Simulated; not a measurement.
Starting geometry of a relaxation: Ga2O, start arrangement: planar ring, atoms in the order Ga-O-Ga.

```xyz
3

Ga     1.2108     0.0000     0.0000
O     -0.6054     1.0486     0.0000
Ga    -0.6054    -1.0486     0.0000
```
Charge 0, spin multiplicity 1.

Method: PBE/def2-TZVP, restricted.

After 10 energy evaluations the energy has fallen by 304.0 kJ/mol and the atoms rearrange to a network that is a linear chain Ga–O–Ga. Against the start: No longer counted as bonds: Ga1–Ga3 (2.10 → 3.65 Å). The end point (D∞h): minimum.

Final geometry:
```xyz
3

Ga     1.5815     0.9122     0.0000
O     -0.0008     0.0013     0.0000
Ga    -1.5807    -0.9135     0.0000
```

The multiplicity was held at 1; other spin states were not compared, and one may lie lower. Bonds are judged by distance (1.2 times the sum of covalent radii, 1.32 for bridging hydrogen, 1.5 where pieces are held stiffly; atoms across a flat four-ring of two O, N, S or halogen bridges, and doubly bridged s-block atoms, are not joined).
